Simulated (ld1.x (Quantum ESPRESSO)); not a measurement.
Which change was made? (Pa, TM)

* Element: protactinium
* Generator: ld1.x (Quantum ESPRESSO) 7.5
* Type: norm-conserving Troullier–Martins (Kleinman–Bylander form)
* Functional: PBE
* Relativity: fully relativistic
* Frozen core: [Rn]
* Valence charge: 5
* Reference configuration: 5f2 6d1 7s1.5 7p0 (charge +0.5)
* Partial waves: 7p (bound, empty): rc 3.20 bohr; 6d (bound): rc 2.95 bohr; 5f (bound): rc 1.75 bohr; 7s (bound): rc 3.25 bohr
* Local potential: the s channel
* Core correction: none

Open shells are filled in proportion to 2j + 1 (rel_dist='average').

Cutoffs, loose and tight: the cutoffs (Ry, on a coarse ladder) from which the occupation-weighted sum of valence levels, in a spherical-Bessel basis at the reference potential, stays within 10 and 1 mRy of its value at 400 Ry. They do not see the model core or the augmentation charge, which bear on the density cutoff. Test errors are all-electron minus pseudo excitation energies from the reference, over the configurations 5f2 6d1 7s2 7p0; 5f2 6d1 7s1 7p0; 5f2 6d1 7s0 7p0; 5f3 6d0 7s1 7p0; 5f1 6d2 7s2 7p0; 5f1 6d0 7s0 7p0; 5f2 6d1 7s0 7p2; variants that change the core or the reference have their own tests.

The base gives: outcome: generated; cutoff, loose: 80 Ry; cutoff, tight: 100 Ry; bound ghosts: p1/2, p3/2; largest test error (meV): -172.

(1) After one change the result is: outcome: generated; cutoff, loose: 70 Ry; cutoff, tight: 80 Ry; bound ghosts: p1/2, p3/2; largest test error (meV): +151. Which change was it?
A. wave 5f (bound): rc 1.75 bohr becomes 5f (bound): rc 1.46 bohr
B. wave 5f (bound): rc 1.75 bohr becomes 5f (bound): rc 1.10 bohr
C. wave 5f (bound): rc 1.75 bohr becomes 5f (bound): rc 2.24 bohr
D. wave 5f (bound): rc 1.75 bohr becomes 5f (bound): rc 2.50 bohr
E. wave 5f (bound): rc 1.75 bohr becomes 5f (bound): rc 1.96 bohr

Answers

(1) E. The others give: wave 5f (bound): rc 1.75 bohr becomes 5f (bound): rc 1.10 bohr → outcome: failed: run_pseudo: Errors in PS-KS equation | wave 5f (bound): rc 1.75 bohr becomes 5f (bound): rc 2.24 bohr → outcome: generated; cutoff, loose: 60 Ry; cutoff, tight: 70 Ry; bound ghosts: p1/2, p3/2; largest test error (meV): +151 | wave 5f (bound): rc 1.75 bohr becomes 5f (bound): rc 1.46 bohr → outcome: generated; cutoff, loose: 100 Ry; cutoff, tight: 110 Ry; bound ghosts: p1/2, p3/2; largest test error (meV): -193 | wave 5f (bound): rc 1.75 bohr becomes 5f (bound): rc 2.50 bohr → outcome: generated; cutoff, loose: 50 Ry; cutoff, tight: 60 Ry; bound ghosts: p1/2, p3/2; largest test error (meV): +169.

Timing: 6 timed runs behind this (1 unconverged or failed) lasted 0.69 to 2.6 s of wall time each (median 2.6 s), on one thread (processor not recorded).
